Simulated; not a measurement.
Ra3+, configuration [Hg] 6p4 7d1 (not the ground configuration). Calculated with a radial shooting solver on a logarithmic mesh with Libxc functionals: Dirac Kohn-Sham, BLYP, spin-unpolarised, spherical densities, finite nucleus; open shells fill j = l - 1/2 first; Fermi nuclear charge, rms radius 5.7211 fm.

Radial electron density D(r) = 4 pi r^2 rho(r):

| r (bohr) | D(r) (e/bohr) |
|---|---|
| 0.002491 | 56.78 |
| 0.002946 | 67.81 |
| 0.003458 | 79.22 |
| 0.00409 | 91.74 |
| 0.0048 | 103.6 |
| 0.005632 | 114.5 |
| 0.006663 | 124.1 |
| 0.007819 | 130.5 |
| 0.009249 | 133.4 |
| 0.01085 | 132.3 |
| 0.01284 | 128.0 |
| 0.01507 | 122.4 |
| 0.01782 | 118.0 |
| 0.02092 | 118.2 |
| 0.02474 | 125.2 |
| 0.02904 | 138.2 |
| 0.03435 | 154.3 |
| 0.04031 | 165.9 |
| 0.0473 | 167.8 |
| 0.05596 | 158.2 |
| 0.06566 | 143.8 |
| 0.07768 | 135.0 |
| 0.09115 | 140.1 |
| 0.1078 | 154.7 |
| 0.1265 | 161.6 |
| 0.1497 | 147.9 |
| 0.1757 | 120.4 |
| 0.2078 | 98.66 |
| 0.2439 | 99.03 |
| 0.2862 | 110.6 |
| 0.3385 | 111.1 |
| 0.3972 | 91.34 |
| 0.4699 | 62.48 |
| 0.5514 | 43.42 |
| 0.6523 | 35.54 |
| 0.7655 | 31.92 |
| 0.9056 | 25.84 |
| 1.063 | 18.50 |
| 1.257 | 12.27 |
| 1.475 | 8.589 |
| 1.745 | 6.040 |
| 2.048 | 3.959 |
| 2.403 | 2.157 |
| 2.843 | 0.8665 |
| 3.336 | 0.2826 |
| 3.946 | 0.1443 |
| 4.631 | 0.2281 |
| 5.478 | 0.2853 |
| 6.429 | 0.2167 |
| 7.605 | 0.1019 |
| 8.924 | 0.03123 |
| 10.56 | 0.005299 |
| 12.39 | 0.0005558 |

D(r) has 5 maxima, at r = 0.00955, 0.0447, 0.125, 0.312, 5.39 bohr, and minima at 0.0193, 0.0796, 0.223, 3.91 bohr, inside which lie 2.06, 10.99, 30.09, 84.11 electrons.

The calculation behind this took 0.25 s on one thread (processor not recorded).
